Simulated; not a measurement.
Species: Se26+. Configuration: [He] 2s2 2p3.75 3s0.25 (fractional occupations, a model configuration). Calculated with a radial shooting solver on a logarithmic mesh with Libxc functionals: scalar-relativistic Kohn-Sham, OLYP, spin-polarised, spherical densities, finite nucleus; open shells are filled with parallel spins first; Fermi nuclear charge, rms radius 4.14 fm.

Normalised radial functions P(r) = r R(r), r in bohr:

```
   r/bohr * 1s down, o 2s up, + 2p down (the largest magnitude, 4.27, reaches the edge; | marks zero, & curves that meet)
 0.001475                             +o  *
 0.001831                             + o  *
  0.00229                             + o   *
 0.002842                             + o    *
 0.003528                             +  o    *
 0.004413                             +  o      *
 0.005477                             +   o       *
 0.006798                             +    o        *
 0.008437                             |+   o          *
  0.01056                             |+    o            *
   0.0131                             |+     o             *
  0.01626                             | +    o                *
  0.02034                             | +     o                 *
  0.02525                             |  +    o                  *
  0.03133                             |   +  o                   *
   0.0392                             |    o+                   *
  0.04865                             |  o    +              *
  0.06038                            o|         +        *
  0.07494                        o    |           +  *
  0.09375                    o        |         *   +
   0.1164                o            |     *        +
   0.1444              o              |  *           +
   0.1807              o              |*            +
   0.2242                o            *          +
   0.2783                    o        *      +
   0.3482                        o    *   +
   0.4321                           o * +
   0.5363                            o*+
   0.6656                             &
   0.8327                             &
    1.033                             &
    1.283                             &
```

1s down: eigenvalue -14025.9 eV, 0 radial nodes, <r> = 0.0439 bohr, 90 % of the charge inside 0.0785 bohr. 2s up: eigenvalue -2956.2 eV, 1 radial node at r = 0.0586 bohr, <r> = 0.187 bohr, 90 % of the charge inside 0.287 bohr. 2p down: eigenvalue -2765.6 eV, 0 radial nodes, <r> = 0.163 bohr, 90 % of the charge inside 0.263 bohr.

The calculation behind this took 0.1 s on one thread (processor not recorded).
